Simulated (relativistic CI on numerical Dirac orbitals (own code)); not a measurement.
# What each ingredient does to the levels of Es LXXXII

Base calculation: Dirac-Coulomb-Breit CI, separate exchange-only KLI orbitals for each configuration, a model potential for QED, unscaled Slater integrals.

Configurations in the expansion (outside the closed core [Ne]): 3s²3p⁶, 3s²3p⁵3d, 3s3p⁶3d, 3s²3p⁵4s, 3s²3p⁵4p, 3s²3p⁵4d, 3s²3p⁵4f, 3s3p⁶4s, 3p⁶3d², 3p⁵3d³, 3p⁵3d²4s, 3p⁵3d²4p, 3p⁵3d²4d, 3p⁵3d²4f, 3p⁶3d4s, 3p⁵3d4s², 3p⁵3d4s4p, 3p⁵3d4s4d, 3p⁵3d4s4f. Double excitations out of closed p, d and f shells are left out; levels of such configurations are missing from the list, as are those of other unlisted configurations, and high levels can miss mixing partners.

Variants: (1) Breit term removed. Shifts of the energy above 3s²3p⁶ ¹S0, in eV, for the lowest level and the first level of each name with at least 55 % of one term (blank where a level changes its place among those of its configuration and J or its character, or is not in the variant):

```csv
Level,Base,Δ(1)
3s²3p⁶ ¹S0,0.00,0.00
3s²3p⁵3d ³P°0,348.70,+1.77
3s²3p⁵3d ³P°1,367.05,+3.21
3s²3p⁵3d ³F°4,659.65,+10.85
3s²3p⁵3d ³D°3,684.24,+9.26
3s²3p⁵3d ¹P°1,727.04,+8.84
3s²3p⁵3d ³F°2,1843.30,+19.05
3s3p⁶3d ³D1,2199.93,+5.50
3s3p⁶3d ³D2,2210.97,+6.55
3s3p⁶3d ³D3,2500.54,+12.33
3s3p⁶3d ¹D2,2522.00,+11.39
3p⁶3d² ³F2,4423.87,+12.08
3p⁶3d² ³P0,4462.01,+9.20
3s²3p⁵4s ³P°2,4555.85,+9.18
3s²3p⁵4s ¹P°1,4561.92,+9.24
3p⁶3d² ³F3,4718.94,+18.07
3p⁶3d² ¹G4,4738.98,+20.28
3p⁶3d² ³P1,4743.80,+15.19
3p⁶3d² ³F4,5025.74,+24.50
3p⁶3d² ¹S0,5077.12,+19.28
3s²3p⁵4p ¹P1,5268.37,+10.21
3s²3p⁵4p ³D3,5268.57,+10.40
```

At this charge energies of transitions that change n are usually good to better than 1 %, and those within a shell (Δn = 0) to a few per cent.

Ionisation energy from the two ground configurations alone: base 11569.7 eV; Breit term removed 11586.7 eV. The NIST ASD value (theoretical) is 11570 eV.

LS names give the leading component of a level, which can be under half, so a name can repeat, a term be missing and a line seem to break the LS rules.

Timing: of two timed runs behind this, the shorter took 0.6 s of wall time and the longer 1.1 s, on one thread of Intel Xeon 6975P-C (Granite Rapids). The hosts were shared with other jobs.
